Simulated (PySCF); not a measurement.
TiAsH5O3

The system: TiAsH5O3, a small molecule; neutral, singlet. The structure, one conformer, was relaxed in the gas phase by PBE0-D3(BJ)/def2-SVP. No frequency run checks that it is a minimum.

SMILES: [OH][Ti]([OH])([OH])[AsH2]

```tsv
atom	x (Å)	y (Å)	z (Å)
O1	1.388	-0.700	1.255
Ti2	0.081	-0.446	0.090
O3	-1.342	-1.456	0.372
O4	0.629	-0.442	-1.591
As5	-0.749	1.926	0.649
H6	2.348	-0.686	1.209
H7	-1.671	-1.975	1.113
H8	0.286	-0.731	-2.441
H9	0.534	2.502	0.048
H10	-1.462	1.982	-0.703
```

Shieldings: GIAO PBE0/pcSseg-2. Shifts are against computed references at the same level: H TMS (σ 31.24 ppm). Core levels by delta-SCF with SCAN, pcX-2 on the ionised atom and pcseg-1 elsewhere, spin-free X2C; from the vacuum level, for chosen atoms.

**Question.** Give the shieldings and core levels atom by atom.

**Answer.** 
```csv
atoms,bonded to,σ (ppm),δ (ppm),core level (eV)
O1,1 Ti + 1 H,-13.7,-,1s 537.96
Ti2,1 As + 3 O,-648.3,-,-
O3,1 Ti + 1 H,-13.3,-,1s 537.94
O4,1 Ti + 1 H,-1.7,-,1s 537.91
As5,1 Ti + 2 H,1703.0,-,-
H6,1 O,23.62,7.62,-
H7,1 O,23.68,7.56,-
H8,1 O,24.21,7.03,-
H9,1 As,28.98,2.27,-
H10,1 As,28.96,2.28,-
```

Values are those of this one static structure; atoms that internal rotation interchanges would show their mean in an NMR spectrum.

**Question.** By CAM-B3LYP/def2-SVPD (TDDFT singlets, Tamm-Dancoff triplets, ionisation by delta-SCF), where does absorption start, and what does vertical ionisation take?

**Answer.** The first singlet with intensity lies at 3.35 eV (f 0.002); what lies below it is dark. The lowest singlet lies at 3.30 eV (f 0.001), the strongest of the first 6 at 4.97 eV (f 0.218), the lowest triplet at 2.95 eV; vertical ionisation takes 8.52 eV.

Shieldings and excitations lack spin-orbit coupling, which matters at and next to atoms heavier than Zn.

Time and hardware: 3 timed runs behind this (inputs of 10 atoms) needed 15 to 79 s of wall time each, on one thread of Intel Xeon 6975P-C. Of these: PBE0/pcSseg-2 NMR shielding, 48 s; TDDFT CAM-B3LYP/def2-SVPD, 79 s. This isn't a like-for-like benchmark. The hosts were shared with other jobs, which can slow a run.
